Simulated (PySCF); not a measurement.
3-phenylpropionitrile, C9H9N.
SMILES with atom numbers: `[N:1]#[C:2][CH2:3][CH2:4][c:5]1[cH:6][cH:7][cH:8][cH:9][cH:10]1` (hydrogens: H11, H12 on C3; H13, H14 on C4; H15 on C6; H16 on C7; H17 on C8; H18 on C9; H19 on C10)

Computed with PBE0-D3(BJ)/def2-SVP geometry optimisation, gas phase in PySCF 2.14.0.

Task: List the bond lengths, angles and torsions at this level.

Result: 
```json
{"bond": "N1≡C2", "length (pm)": "115.7", "order": "triple"}
{"bond": "C2–C3", "length (pm)": "145.8", "order": "single"}
{"bond": "C3–C4", "length (pm)": "153.8", "order": "single"}
{"bond": "C4–C5", "length (pm)": "150.5", "order": "single"}
{"bond": "C5–C6, C5–C10", "length (pm)": "139.9", "order": "aromatic"}
{"bond": "C6–C7, C9–C10", "length (pm)": "139.3", "order": "aromatic"}
{"bond": "C7–C8, C8–C9", "length (pm)": "139.4", "order": "aromatic"}
{"bond": "C3–H11, C3–H12", "length (pm)": "110.2", "order": "single"}
{"bond": "C4–H13, C4–H14", "length (pm)": "110.1", "order": "single"}
{"bond": "C6–H15, C10–H19", "length (pm)": "109.4", "order": "single"}
{"bond": "C7–H16, C9–H18", "length (pm)": "109.3", "order": "single"}
{"bond": "C8–H17", "length (pm)": "109.2", "order": "single"}
```

Bonds in one row agree within 1 pm and their mean is given. Orders are formal, as drawn. A selection of angles:
```json
{"angle": "N1–C2–C3", "degrees": "178.5"}
{"angle": "C2–C3–C4", "degrees": "113.0"}
{"angle": "C3–C4–C5", "degrees": "113.1"}
{"angle": "C4–C5–C6", "degrees": "120.9"}
{"angle": "C4–C5–C10", "degrees": "120.5"}
{"angle": "C6–C5–C10", "degrees": "118.6"}
{"angle": "C5–C6–C7", "degrees": "120.7"}
{"angle": "C6–C7–C8", "degrees": "120.2"}
{"angle": "C7–C8–C9", "degrees": "119.7"}
```

Dihedral angles: C2–C3–C4–C5 65° (synclinal); C3–C4–C5–C6 -88° (synclinal). The mirror-image conformer, all signs reversed, is as good.

The C–C distances run from 1.393 Å (C9–C10, aromatic) to 1.538 Å (C3–C4, drawn single), a spread of 0.145 Å. The 6-membered ring C5–C6–C7–C8–C9–C10 has internal angles of 118.6° to 120.9° (sum 720°, against 720° for a flat polygon); it is planar, 0.00 Å rms from its mean plane, widest ring torsion 0°. Of the pairs four or more bonds apart, C2···C6 is among the closest relative to their van der Waals radii: 3.30 Å, 97 % of the sum of Bondi's values.

Point group: C1 (no symmetry element, even within 0.4 Å). No PBE0-D3(BJ)/def2-SVP frequencies stand behind this structure, so it isn't proved a minimum. The numbers are those of one conformer.

The PBE0-D3(BJ)/def2-SVP geometry optimisation behind this (19 atoms in its input) took 3.5 min (wall time) on one thread of Intel Xeon at 2.7 GHz, with a peak memory of 1 GiB. The host was shared with other jobs, which can slow a run.
